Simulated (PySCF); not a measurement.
Unrelated species, one level of theory. Method: TDDFT PBE0/def2-SVPD, vertical, gas phase, core orbitals frozen in the response in PySCF 2.14.0, density-fitted response routines. Geometries: GFN2-xTB; one conformer of each isolated species. Triplets are in the Tamm–Dancoff approximation.

Problem. Rank by computed lowest triplet energy, highest first.
A. `N[Si@H](O[SiH3])[SiH2][SiH3]`
B. `C(F)(F)/C=C(\F)C#C`
C. `O=S(=O)(Cl)c1ccc(Cl)s1`
D. `C=CP(C)C[SiH3]`
E. `CCC[C@@H]1CC[SiH2]1`

Solution. E (5.79 eV), A (5.00 eV), D (3.83 eV), B (3.40 eV), C (3.24 eV).

| SMILES | T1 (eV) | f (S1) | S1 (eV) | gap (eV) | LUMO (eV) | S1 mainly |
| --- | --- | --- | --- | --- | --- | --- |
| CCC[C@@H]1CC[SiH2]1 | 5.79 | 0.046 | 6.51 | 7.63 | 0.26 | H→L (86%) |
| N[Si@H](O[SiH3])[SiH2][SiH3] | 5.00 | 0.011 | 5.50 | 6.71 | -0.67 | H→L (98%) |
| C=CP(C)C[SiH3] | 3.83 | 0.129 | 5.10 | 5.99 | -0.28 | H→L (96%) |
| C#C/C(F)=C/C(F)F | 3.40 | 0.000 | 5.57 | 6.16 | -1.81 | H-1→L (93%) |
| O=S(=O)(Cl)c1ccc(Cl)s1 | 3.24 | 0.218 | 4.60 | 5.33 | -2.51 | H→L (94%) |

H and L stand for HOMO and LUMO.

- `CCC[C@@H]1CC[SiH2]1`: Löwdin shares by element: HOMO carbon 50% or more, silicon 20% (atoms not listed hold the other 30%); LUMO silicon 34%, hydrogen 23% or more, carbon 10% or more (atoms not listed hold the other 32%).
- `N[Si@H](O[SiH3])[SiH2][SiH3]`: Löwdin shares by element: HOMO nitrogen 40%, silicon 29% or more, hydrogen 11% or more (atoms not listed hold the other 20%); LUMO silicon 62% or more, hydrogen 6% or more (atoms not listed hold the other 31%).
- `C=CP(C)C[SiH3]`: Löwdin shares by element: HOMO phosphorus 49%, carbon 32% or more (atoms not listed hold the other 19%); LUMO carbon 61% or more, phosphorus 12% (atoms not listed hold the other 27%).
- `C#C/C(F)=C/C(F)F`: Löwdin shares by element: HOMO carbon 83% or more (atoms not listed hold the other 17%); LUMO carbon 77% or more (atoms not listed hold the other 23%).
- `O=S(=O)(Cl)c1ccc(Cl)s1`: Löwdin shares by element: HOMO carbon 55% or more, chlorine 21% or more (atoms not listed hold the other 24%); LUMO carbon 27% or more, chlorine 16% or more, sulfur 14% or more (atoms not listed hold the other 43%).

Time and hardware: 5 timed runs behind this (TDDFT PBE0/def2-SVPD; inputs of 11 to 21 atoms) took 35 s to 2.1 min of wall time each (median 65 s), on one thread of various Arm Neoverse and Intel Xeon processors (where recorded). Some hosts were shared with other jobs.
